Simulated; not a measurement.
Consider the redistribution: `O[SiH]([SiH3])S` + `C[O][Sn]([OH])([F])[F]` → `CO[SiH](O)S` + `[OH][Sn]([F])([F])[SiH3]`.

Isolated molecules relaxed with PBE0-D4/def2-TZVP; ΔE leaves out vibrations. CCSD(T)/CBS is the MP2 limit (def2-TZVPP, def2-QZVPP) plus CCSD(T) − MP2 in def2-TZVPP, frozen cores. DFT in def2-TZVPP. B3LYP here is the variant with VWN-RPA as its local correlation; programs differ in this. Elements past krypton have def2 core potentials. For Sn outer-core shells are correlated without core-valence functions, which leaves a few kJ/mol of doubt a bond. One conformer a species, not always the lowest.

`O[SiH]([SiH3])S`:

Cartesian coordinates in Å:
```
O 1.602 -0.382 1.002
Si 0.538 0.336 -0.031
Si -1.125 -1.245 -0.463
S -0.395 2.077 0.814
H 2.236 0.182 1.449
H 1.226 0.816 -1.262
H -1.979 -0.755 -1.578
H -1.967 -1.424 0.750
H -0.531 -2.554 -0.843
H 0.393 2.947 0.162
```

`C[O][Sn]([OH])([F])[F]`:

Cartesian coordinates in Å:
```
C -0.986 -0.093 1.468
O 0.317 0.345 1.114
Sn 0.881 0.369 -0.722
O 0.593 -1.327 -1.598
F -0.016 1.703 -1.739
F 2.704 0.865 -0.731
H -1.030 -0.104 2.558
H -1.759 0.590 1.098
H -1.198 -1.103 1.102
H 0.492 -1.244 -2.551
```

`CO[SiH](O)S`:

Cartesian coordinates in Å:
```
C -1.541 0.716 0.393
O -0.149 0.578 0.579
Si 0.858 -0.107 -0.514
O 2.345 -0.026 0.154
S 0.376 -2.125 -0.968
H -1.767 1.351 -0.471
H -2.018 -0.258 0.247
H -1.957 1.184 1.286
H 0.764 0.596 -1.816
H 2.461 0.646 0.830
H 0.628 -2.556 0.280
```

`[OH][Sn]([F])([F])[SiH3]`:

Cartesian coordinates in Å:
```
O -0.885 -1.687 1.268
Sn -0.790 -0.263 -0.046
F -2.213 0.942 0.389
F -1.438 -1.021 -1.681
Si 1.482 0.884 -0.283
H -1.754 -2.095 1.327
H 1.330 1.917 -1.332
H 2.459 -0.157 -0.673
H 1.809 1.479 1.032
```

Question: Is it downhill or uphill in electronic energy at CCSD(T)/CBS, and by how much? (Best estimate.)

Answer: The calculation gave: Downhill: ΔE = -36.0 kcal/mol.

Question: What do these levels give: PBE-D4, r2SCAN-D4, PBE0-D4, B3LYP-D4, ωB97M-V, B2PLYP, B3LYP, SCS-MP2/def2-TZVPP, CCSD(T)/def2-TZVPP, HF/def2-QZVPP, MP2/CBS(def2), CCSD/CBS(def2)? (Estimate.)

Answer: Computed: PBE-D4 -34.2, r2SCAN-D4 -36.6, PBE0-D4 -36.2, B3LYP-D4 -37.6, ωB97M-V -38.5, B2PLYP -37.4, B3LYP -37.8, SCS-MP2/def2-TZVPP -36.7, CCSD(T)/def2-TZVPP -35.8, HF/def2-QZVPP -39.2, MP2/CBS(def2) -37.6, CCSD/CBS(def2) -37.0 kcal/mol.

Largest T1 diagnostic among the species: 0.015.

From PBE to PBE0 (25 % exact exchange), in def2-TZVPP and without D4, ΔE moves by −1.9 kcal/mol. In def2-TZVPP, CCSD(T) changes the Hartree–Fock value by +3.6 kcal/mol (the triples alone add +1.0 kcal/mol) and MP2 changes it by +2.0 kcal/mol.

Wall-clock times of runs on species here (9 to 11 atoms): PBE-D4/def2-TZVPP single point (4 runs), 2.8 to 4.3 s each on 2 to 4 threads; r2SCAN-D4/def2-TZVPP single point (4 runs), 5.5 to 8 s each on 2 to 4 threads; B97M-V/def2-TZVPP single point (3 runs), 9 to 14 s each on 2 to 4 threads; wB97M-V/def2-TZVPP single point (4 runs), 13 to 21 s each on 2 to 4 threads; PBE0-D4/def2-TZVP relaxation (4 runs), 30 s to 2.1 min each on 2 to 4 threads, plus one NVIDIA H100 GPU for one of the runs; CCSD(T)/def2-TZVPP single point (4 runs), 9.5 s to 7.6 min each on 2 to 4 threads, plus one NVIDIA H100 GPU for one of the runs. They ran on various AMD EPYC and Arm Neoverse processors. The hosts and some GPUs were shared, and the program was a development build.
